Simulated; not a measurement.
Someone meant to run CAM-B3LYP/def2-SVP on C₄H₅ (SMILES [CH2-]C#CC), charge -1, singlet, geometry from GFN2-xTB (a gas-phase anion, which may not be bound at this level).

Here is a job for the program.
Input:
```yaml
crystal:
  periodic: [false, false, false]
  atoms:
    - {symbol: C, position_ang: [-0.02689703, 0.01898413, 2.00101260]}
    - {symbol: C, position_ang: [-0.00904766, -0.04049079, 0.66114669]}
    - {symbol: C, position_ang: [0.00789498, -0.42450959, -0.53346907]}
    - {symbol: C, position_ang: [0.02444904, 0.23607485, -1.86598431]}
    - {symbol: H, position_ang: [-0.95631018, 0.02398960, 2.57125672]}
    - {symbol: H, position_ang: [0.88696065, 0.03044252, 2.59575182]}
    - {symbol: H, position_ang: [-0.01375398, 1.34661131, -1.85047335]}
    - {symbol: H, position_ang: [0.93433358, -0.04072948, -2.41968026]}
    - {symbol: H, position_ang: [-0.82962597, -0.10066542, -2.47309051]}
basis:
  gaussian:
    orbitals: def2-SVP
hamiltonian:
  xc: cam_b3lyp
total_charge: -1
accuracy: tight
```

Output, abridged:

```
Error: YAML parse error: error: line 19 column 1: unknown variant `tight`, expected one of low, medium, high
  --> <input>:19:1
   |
17 |   xc: cam_b3lyp
18 | total_charge: -1
19 | accuracy: tight
   | ^ unknown variant `tight`, expected one of low, medium, high
```

Question: Why isn't this the intended calculation, and what should change?

Answer: accuracy has a value that isn't offered. The program stops before any SCF cycle: `Error: YAML parse error: error: line 19 column 1: unknown variant 'tight', expected one of low, medium, high`. Mend: low, medium or high.
```diff
 total_charge: -1
-accuracy: tight
```
The mended run converges to -155.11388 Eh.
